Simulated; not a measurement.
An input meant for (ClInS)4 cubane (In₄S₄Cl₄) (charge 0, singlet).

```yaml
crystal:
  periodic: [false, false, false]
  atoms:
    - {symbol: In, position_ang: [0.562202, 1.865529, -0.759540]}
    - {symbol: Cl, position_ang: [1.189603, 3.944905, -1.610449]}
    - {symbol: S, position_ang: [1.907258, 0.751049, 1.114792]}
    - {symbol: In, position_ang: [1.557095, -1.366592, -0.284926]}
    - {symbol: Cl, position_ang: [3.295913, -2.889609, -0.598630]}
    - {symbol: S, position_ang: [0.457253, -0.194399, -2.280177]}
    - {symbol: In, position_ang: [-1.709704, -0.672519, -0.999030]}
    - {symbol: Cl, position_ang: [-3.617800, -1.420178, -2.113293]}
    - {symbol: S, position_ang: [-1.737114, 1.525168, 0.318279]}
    - {symbol: In, position_ang: [-0.409792, 0.173342, 2.043447]}
    - {symbol: Cl, position_ang: [-0.867385, 0.365242, 4.322765]}
    - {symbol: S, position_ang: [-0.627529, -2.081937, 0.846761]}
basis:
  gaussian: {orbitals: def2-SVPD}
magnetization: {spin_polarized: true, initial_magnetization: 1}
hamiltonian: {xc: {name: PBE0}}
```

```sh
$ dft run in.yaml --threads 2 --pin off --events-out ev --progress --plain --max-ram 32768MiB --backend cuda --devices 0, --max-vram 18GiB
```

It prints (some lines left out):

```
Error: a molecule whose nuclei and cores have a total charge of 216 cannot have a net charge of 0 together with 1 unpaired electrons
```

(1) Something in this input is off. What?

Results:

(1) The number of unpaired electrons doesn't fit the electron count. The input was rejected before any iteration.

Run time: the run behind this (12 atoms in its input) lasted 0.05 s of wall time on one NVIDIA H100 GPU, with 2 threads of AMD EPYC 7R13. The host and GPU were shared with other jobs. The program was a development build.
